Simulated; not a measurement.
Gas-phase reaction R1 → P1 + P2, each structure at its B3LYP-D3(BJ)/def2-TZVP stationary point, reached from a drawn start (curvature not checked).
R1, F3Ta (SMILES [F][Ta]([F])[F]) (charge 0, multiplicity 3):
```xyz
4

Ta     0.12681    -0.03143    -0.00073
F      1.99962     0.03029    -0.01267
F     -1.02928     1.47673     0.00128
F     -1.09705    -1.47558     0.01223
```
P1, F2Ta (SMILES [F][Ta][F]) (charge 0, multiplicity 4, Z-matrix in Å and degrees):
```
Ta
F 1 1.8916
F 1 1.8917 2 179.68
```
P2: F atom, charge 0, multiplicity 2.

P less R. No zero-point or thermal terms; open shells are unrestricted; no spin–orbit coupling. The spin states of the d-block species are the ones drawn and need not be the lowest.

Frozen-core correlation throughout. CBS: X⁻³ extrapolation of the correlation energy, Hartree–Fock from the larger set.

Codes used: the program. Each number belongs to the level named beside it. Elements past Kr take the def2 small-core potentials, without spin–orbit coupling.

PBE/def2-TZVPP gives 600.6 kJ/mol for the reaction energy.

Task: Where do these levels fall relative to PBE: r2SCAN/def2-TZVPP, PBE0/def2-TZVPP, wB97M-V/def2-TZVPP, B2PLYP/def2-TZVPP, MP2/CBS(def2-TZVPP, def2-QZVPP), CCSD(T)/CBS(def2-TZVPP, def2-QZVPP).

Result: r2SCAN/def2-TZVPP -22.3; PBE0/def2-TZVPP -37.4; wB97M-V/def2-TZVPP -21.4; B2PLYP/def2-TZVPP -20.8; MP2/CBS(def2-TZVPP, def2-QZVPP) 8.8; CCSD(T)/CBS(def2-TZVPP, def2-QZVPP) -23.1 kJ/mol. 1 of 6 lie above PBE; the widest gap is to PBE0/def2-TZVPP.
